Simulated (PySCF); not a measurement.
Computed spectra and the visible range. Vertical TDDFT excitations of isolated species (PySCF; the level stands beside each; core orbitals frozen in the response), one conformer each, no solvent. Atoms past krypton carry core potentials; spin–orbit coupling is left out.

1. `c1(F)c(F)cc(cc1)C`
2. `[H][Ga]([H])[CH2]C`
3. `CB(Cl)OC`
4. `C[O][Cu]<-[NH3]`
5. `[NH3]->[Mo](<-[NH3])(<-[NH3])(<-[C-]#[O+])(<-[C-]#[O+])<-[C-]#[O+]`
6. `FC(F)(F)B(Cl)Cl`

Question: For which of them does the calculation put a singlet between 380 and 750 nm?

Answer: 5.

1. (CAM-B3LYP/def2-SVPD on a GFN2-xTB geometry) 232 nm (f 0.021); 202 nm (f 0.013); 183 nm (f 0.009); 176 nm (f 0.506); 176 nm (f 0.071).
2. (CAM-B3LYP/def2-SVPD on a PBE0-D3(BJ)/def2-SVP geometry) 264 nm (f 0.002); 237 nm (f 0.000); 177 nm (f 0.016); 165 nm (f 0.001); 161 nm (f 0.208).
3. (PBE0/def2-SVPD on a PBE0-D3(BJ)/def2-SVP geometry) 177 nm (f 0.001); 165 nm (f 0.003); 160 nm (f 0.173); 159 nm (f 0.044); 156 nm (f 0.049).
4. (PBE0/def2-SVPD on a PBE0-D3(BJ)/def2-SVP geometry) 372 nm (f 0.001); 336 nm (f 0.036); 268 nm (f 0.001 summed over 2 states); 258 nm (f 0.039); 254 nm (f 0.000 summed over 2 states). No computed singlet lies in the visible range (380 to 750 nm); the lowest, at 372 nm, stands 0.07 eV above its violet end (3.26 eV); a Tamm–Dancoff triplet lies at 392 nm, without intensity as long as spin–orbit coupling is left out.
5. (PBE0/def2-SVPD on a PBE0-D3(BJ)/def2-SVP geometry) 439 nm (f 0.001 summed over 2 states); 418 nm (f 0.008); 388 nm (f 0.000); 377 nm (f 0.000); 375 nm (f 0.000 summed over 2 states). 4 computed singlets (S1 to S4) lie in the visible range (380 to 750 nm), the largest f among them at 418 nm, f = 0.0076; light of that wavelength is violet, and its complementary colour is yellow-green; a Tamm–Dancoff triplet lies at 443 nm, without intensity as long as spin–orbit coupling is left out.
6. (wB97X-D/def2-SVPD on a PBE0-D3(BJ)/def2-SVP geometry) 213 nm (f 0.000); 212 nm (f 0.001); 179 nm (f 0.159); 157 nm (f 0.006); 154 nm (f 0.069).

Wall time of the runs: TDDFT wB97X-D/def2-SVPD (7 atoms), 54 s; TDDFT CAM-B3LYP/def2-SVPD (2 runs, 10 to 15 atoms), 13 s to 2 min each; TDDFT PBE0/def2-SVPD (3 runs, 10 to 19 atoms), 54 s to 2.3 min each. They ran on one thread of Arm Neoverse V1 or Intel Xeon at 2.5 GHz (where recorded). Each time covers all that its run computed. Some hosts were shared with other jobs.
